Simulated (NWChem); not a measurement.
|  | SMILES | formula | geometry optimised at |
|---|---|---|---|
| A | C(=C)=C(F)CCl | C4H4ClF | PBE0/def2-SVP |
| B | O=C[Si@@H](C#C)Cl | C3H3ClOSi | PBE0/def2-SVP |
| C | [AlH2][PH2] | AlPH4 | PBE0/def2-SVP |
| D | C[Si]O | CH4OSi, singlet | PBE-D3(BJ)/def2-SVP |

Task: Rank by dipole moment, lowest first, as NWChem gives it at M06/def2-SVP. Flexible species stand in one conformer each, which need not be the lowest.

Result: D (0.53 D), C (0.85 D), B (1.73 D), A (2.70 D)
